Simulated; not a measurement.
The numbers below are computed, except where a source is named.
All-electron atom: Cu VIII in [Ar] 3d4 (the NIST ground configuration). Level of theory: non-relativistic Kohn-Sham, LDA (Slater exchange, Perdew-Wang correlation), spin-unpolarised, spherical densities, point nucleus (a radial shooting solver on a logarithmic mesh with Libxc functionals).

Normalised radial functions P(r) = r R(r), r in bohr:

r,1s,2s,3d
0.004897,1.3026,0.3978,0.0000
0.006176,1.5830,0.4828,0.0001
0.007726,1.8935,0.5762,0.0001
0.009744,2.2526,0.6829,0.0003
0.01229,2.6394,0.7951,0.0005
0.0155,3.0342,0.9045,0.0011
0.01954,3.4053,0.9972,0.0021
0.02445,3.6994,1.0515,0.0039
0.03083,3.8843,1.0448,0.0073
0.03889,3.8904,0.9416,0.0136
0.04904,3.6725,0.7087,0.0249
0.06185,3.2189,0.3238,0.0448
0.07799,2.5710,-0.2093,0.0783
0.09758,1.8538,-0.8201,0.1304
0.1231,1.1460,-1.4539,0.2132
0.1552,0.5914,-1.9470,0.3339
0.1957,0.2435,-2.1573,0.4965
0.2468,0.0756,-2.0130,0.6951
0.3113,0.0165,-1.5691,0.9069
0.3894,0.0025,-1.0182,1.0851
0.4911,0.0002,-0.5160,1.1918
0.6193,0.0000,-0.1974,1.1761
0.781,0.0000,-0.0537,1.0280
0.985,0.0000,-0.0097,0.7805
1.242,0.0000,-0.0010,0.4993
1.554,0.0000,-0.0001,0.2644
1.96,0.0000,0.0000,0.1046
2.472,0.0000,0.0000,0.0293

1s: eigenvalue -8891.9 eV, 0 radial nodes, <r> = 0.0530 bohr, 90 % of the charge inside 0.0944 bohr. 2s: eigenvalue -1204.7 eV, 1 radial node at r = 0.0717 bohr, <r> = 0.239 bohr, 90 % of the charge inside 0.369 bohr. 3d: eigenvalue -151.43 eV, 0 radial nodes, <r> = 0.695 bohr, 90 % of the charge inside 1.12 bohr.

Cost: the calculation behind this took 0.05 s on one thread (processor not recorded).
